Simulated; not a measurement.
All-electron atom: the actinium ion Ac7+ in [Hg] 6p(1/2: 1, 3/2: 1) (the NIST ground configuration). Calculated with a radial shooting solver on a logarithmic mesh with Libxc functionals: Dirac Kohn-Sham, PBE, spin-unpolarised, spherical densities, finite nucleus; Fermi nuclear charge, rms radius 5.6697 fm.

Unscreened Slater integrals over Kohn-Sham orbitals (eV). Large and small components are both included.

\begin{tabular}{lr}
integral & value \\ \hline
F0(6p3/2,6p3/2) & 13.667 \\
F2(6p3/2,6p3/2) & 7.5624 \\
F0(6p3/2,6p1/2) & 14.233 \\
G2(6p3/2,6p1/2) & 7.5344 \\
F0(6p3/2,6s1/2) & 14.707 \\
G1(6p3/2,6s1/2) & 9.0730 \\
F0(6p3/2,5d5/2) & 16.387 \\
F2(6p3/2,5d5/2) & 5.8665 \\
G1(6p3/2,5d5/2) & 1.8020 \\
G3(6p3/2,5d5/2) & 1.7553 \\
F0(6p1/2,6p1/2) & 14.924 \\
F0(6p1/2,6s1/2) & 15.512 \\
G1(6p1/2,6s1/2) & 10.733 \\
F0(6p1/2,5d5/2) & 17.623 \\
G3(6p1/2,5d5/2) & 2.4678 \\
F0(6s1/2,6s1/2) & 16.209 \\
F0(6s1/2,5d5/2) & 18.810 \\
G2(6s1/2,5d5/2) & 3.6232 \\
F0(5d5/2,5d5/2) & 25.457 \\
F2(5d5/2,5d5/2) & 13.540 \\
F4(5d5/2,5d5/2) & 9.2145 \\
\end{tabular}

Run time: the calculation behind this took 0.18 s of wall time on one thread (processor not recorded).
